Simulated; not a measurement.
All-electron atom: the promethium ion Pm+ in [Xe] 4f5 6s1 (the NIST ground configuration).

Calculated with a radial shooting solver on a logarithmic mesh with Libxc functionals: scalar-relativistic Kohn-Sham, BLYP, spin-unpolarised, spherical densities, point nucleus.

Energy parts (hartree):
part                       energy
total                 -10021.1344
kinetic                10689.6990
electron-nucleus      -24353.2844
Hartree                 3871.7153
exchange-correlation    -229.2642

Orbitals (lengths in bohr, moments of r in powers of bohr):
| orbital | occ. | eigenvalue (hartree) | <1/r> | <r^4> | <r> |
|---|---|---|---|---|---|
| 1s | 2 | -1655.045 | 67.44 | 1.416e-06 | 0.02318 |
| 2s | 2 | -269.2696 | 15.59 | 0.0002294 | 0.09895 |
| 2p | 6 | -240.4913 | 14.67 | 0.0001695 | 0.08710 |
| 3s | 2 | -58.87579 | 5.695 | 0.009085 | 0.2605 |
| 3p | 6 | -49.84173 | 5.375 | 0.009497 | 0.2588 |
| 3d | 10 | -37.45976 | 5.101 | 0.007712 | 0.2362 |
| 4s | 2 | -11.87087 | 2.388 | 0.2290 | 0.5929 |
| 4p | 6 | -8.90681 | 2.198 | 0.3011 | 0.6278 |
| 4d | 10 | -4.72245 | 1.924 | 0.4950 | 0.6884 |
| 4f | 5 | -0.29291 | 1.304 | 8.609 | 1.055 |
| 5s | 2 | -1.75449 | 0.9193 | 8.098 | 1.439 |
| 5p | 6 | -1.04753 | 0.7717 | 16.60 | 1.692 |
| 6s | 1 | -0.30648 | 0.3189 | 455.4 | 3.943 |

The highest occupied level is 4f at -7.971 eV. The density falls to 0.001 e/bohr^3 at r = 4.56 bohr.

The run behind this took 0.14 s (wall time) on one thread of Arm Neoverse V2. The host was shared, so the time is rough.
